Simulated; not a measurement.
Reactions of CH6BFN2O (`NB(O)NCF`).

Isolated molecules relaxed with PBE0-D4/def2-TZVP; ΔE leaves out vibrations. CCSD(T)/CBS adds triple-zeta CCSD(T) − MP2 to the extrapolated MP2 energy (def2 sets, frozen cores). This one scheme is used for every species. DFT in def2-TZVPP. One conformer a species, not always the lowest. Close contacts that the SMILES don't draw, and that count in the energies: Al···F 1.96 Å in `FC[S][AlH][F]`.

```csv
reaction,CCSD(T)/CBS(def2) (kJ/mol)
`NB(O)NCF` + H₂ → `NBO` + `NCF`,?
`NB(O)NCF` + `[F][AlH][SH]` → `FC[S][AlH][F]` + `NB(N)O`,1
`NB(O)NCF` + `OBO` → `OBOCF` + `NB(N)O`,24
`NB(O)NCF` + CH₃OH → `COB(N)O` + `NCF`,-41
`NB(O)NCF` + `C=N` → `C=NB(N)O` + `NCF`,?
`NB(O)NCF` + CH₃NH₂ → `CNB(N)O` + `NCF`,-5
```

Question: Fill in the missing values. (An estimate is asked.)

Answer: the program gave: `NB(O)NCF` + H₂ → `NBO` + `NCF`: +51.8 kJ/mol; `NB(O)NCF` + `C=N` → `C=NB(N)O` + `NCF`: +29.6 kJ/mol.

Largest T1 diagnostic: 0.013, for `OBO`.

Wall times of runs on species here: PBE0-D4/def2-TZVP vibrational analysis (13 runs), 0.15 s to 3 min each. They ran on 2 to 4 threads of various AMD EPYC, Arm Neoverse and Intel Xeon processors (where recorded). Some shared hosts; development build.
